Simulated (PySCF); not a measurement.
A PySCF script (with the pyscf-properties extension) for the NMR shieldings of `C=CC[AsH][C@H]([SiH3])C#N`, C5H10AsNSi, on a GFN2-xTB geometry:

```python
import basis_set_exchange as bse
import numpy as np
from pyscf import gto, dft
from pyscf.prop import nmr

atoms = """
C     2.532208    0.841645   -0.810078
C     2.434317   -0.432381   -0.478566
C     1.411353   -1.007711    0.444604
As    0.004698    0.273450    1.016283
C    -1.111119    0.216062   -0.658452
Si   -2.772471    1.133111   -0.390418
C    -1.335715   -1.137727   -1.002359
N    -1.516169   -2.249936   -1.221590
H     1.846925    1.583102   -0.413099
H     3.297619    1.202776   -1.476060
H     3.137754   -1.148793   -0.890122
H     1.915923   -1.379771    1.345462
H     0.939141   -1.876310   -0.028379
H    -0.794002   -0.794749    1.715768
H    -0.538159    0.705759   -1.452803
H    -3.478550    0.514884    0.734603
H    -3.560783    1.035599   -1.621014
H    -2.421730    2.527306   -0.090197
"""
names = dict.fromkeys(["C", "As", "Si", "N", "H"], "pcSseg-1")
basis = {el: gto.basis.parse(bse.get_basis(n, elements=[el], fmt="nwchem")) for el, n in names.items()}
mol = gto.M(atom=atoms, basis=basis, charge=0, verbose=0)
mf = dft.RKS(mol, xc="PBE0")
mf.grids.level = 2
mf.grids.alignment = dft.numint.BLKSIZE   # the property module wants whole blocks of grid points
mf.conv_tol = 1e-9
mf.kernel()

calc = nmr.RKS(mf)   # GIAO
C = mf.mo_coeff
Co = C[:, mf.mo_occ > 0]
resp = mf.gen_response(singlet=True, hermi=2)
def vind(x):   # induced exchange potential for any number of trial vectors
    d = np.einsum("pi,xij,qj->xpq", C, 2 * x.reshape(-1, C.shape[1], Co.shape[1]), Co, optimize=True)
    return np.einsum("xpq,pi,qj->xij", resp(d - d.transpose(0, 2, 1)), C, Co, optimize=True).ravel()
mo1, _ = nmr.rhf.solve_mo1(calc, with_cphf=vind)
sigma = calc.kernel(mo1)
for i, s in enumerate(sigma):   # ppm
    print("%2d %-2s %9.2f" % (i, mol.atom_pure_symbol(i), np.trace(s) / 3))
```

Task: Give the expected output.

Result: 
```
 0 C      64.68
 1 C      42.68
 2 C     155.36
 3 As   1445.93
 4 C     188.02
 5 Si    412.34
 6 C      60.90
 7 N     -27.17
 8 H      26.08
 9 H      26.23
10 H      25.07
11 H      29.15
12 H      27.95
13 H      27.85
14 H      30.06
15 H      27.63
16 H      27.28
17 H      27.56
```

These numbers come from an equivalent density-fitted implementation of the same equations, which agrees with the script to about 0.01 ppm for H and up to a few tenths of a ppm for heavy atoms, so last digits may differ.

Relativistic effects, spin–orbit coupling among them, are left out; they matter for As and for the light atoms bonded to it.

Size and cost of the density-fitted run: 217 basis functions, 33 s wall time on 1 thread of an Intel Xeon 6975P-C, shared host; peak memory 1.1 GiB.
